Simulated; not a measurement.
The neodymium ion Nd10+, configuration [Kr] 4d10 5s1 5p3 (not the ground configuration).

All-electron calculation, scalar-relativistic Kohn-Sham, PBEsol, spin-polarised, spherical densities, finite nucleus; open shells are filled with parallel spins first (spin-orbit coupling, left out, can overturn this in heavy ions); Fermi nuclear charge, rms radius 4.9123 fm. Program: a radial shooting solver on a logarithmic mesh with Libxc functionals.

Energy parts (eV):
| part | energy |
|---|---|
| total | -261028.50 |
| kinetic | 277829.04 |
| electron-nucleus | -624999.42 |
| Hartree | 91916.64 |
| exchange-correlation | -5774.76 |

Orbitals (lengths in bohr, moments of r in powers of bohr; <r^-3> diverges for s and p1/2; r(90%) holds 90 % of the orbital's charge):
1s up: occ. 1; eigenvalue (eV) -43559.71; <r> 0.02364; r(90%) 0.0427
1s down: occ. 1; eigenvalue (eV) -43559.20; <r> 0.02364; r(90%) 0.0427
2s up: occ. 1; eigenvalue (eV) -7199.421; <r> 0.1010; r(90%) 0.156
2s down: occ. 1; eigenvalue (eV) -7199.138; <r> 0.1010; r(90%) 0.156
2p up: occ. 3; eigenvalue (eV) -6456.325; <r> 0.08883; r(90%) 0.145; <r^-3> 9009
2p down: occ. 3; eigenvalue (eV) -6455.931; <r> 0.08883; r(90%) 0.145; <r^-3> 9008
3s up: occ. 1; eigenvalue (eV) -1708.144; <r> 0.2664; r(90%) 0.391
3s down: occ. 1; eigenvalue (eV) -1707.722; <r> 0.2664; r(90%) 0.391
3p up: occ. 3; eigenvalue (eV) -1473.760; <r> 0.2646; r(90%) 0.396; <r^-3> 1834
3p down: occ. 3; eigenvalue (eV) -1473.299; <r> 0.2645; r(90%) 0.396; <r^-3> 1834
3d up: occ. 5; eigenvalue (eV) -1148.082; <r> 0.2418; r(90%) 0.377; <r^-3> 250.2
3d down: occ. 5; eigenvalue (eV) -1147.646; <r> 0.2418; r(90%) 0.377; <r^-3> 250.2
4s up: occ. 1; eigenvalue (eV) -480.7947; <r> 0.5988; r(90%) 0.858
4s down: occ. 1; eigenvalue (eV) -479.8847; <r> 0.5983; r(90%) 0.856
4p up: occ. 3; eigenvalue (eV) -402.6151; <r> 0.6302; r(90%) 0.913; <r^-3> 419.3
4p down: occ. 3; eigenvalue (eV) -401.6095; <r> 0.6288; r(90%) 0.909; <r^-3> 420.2
4d up: occ. 5; eigenvalue (eV) -291.1003; <r> 0.6774; r(90%) 1.01; <r^-3> 49.06
4d down: occ. 5; eigenvalue (eV) -289.7908; <r> 0.6737; r(90%) 1.000; <r^-3> 49.47
5s up: occ. 1; eigenvalue (eV) -185.7096; <r> 1.253; r(90%) 1.75
5s down: occ. 0; eigenvalue (eV) -179.5047; <r> 1.248; r(90%) 1.75
5p up: occ. 3; eigenvalue (eV) -160.4054; <r> 1.352; r(90%) 1.90; <r^-3> 101.8
5p down: occ. 0; eigenvalue (eV) -153.9981; <r> 1.351; r(90%) 1.90; <r^-3> 102.8

The highest occupied level is 5p up at -160.41 eV. The configuration is held as typed, so some empty levels lie below it. Spin moment in Bohr magnetons: 4.

Run time: the run behind this took 0.27 s of wall time on one thread (processor not recorded).
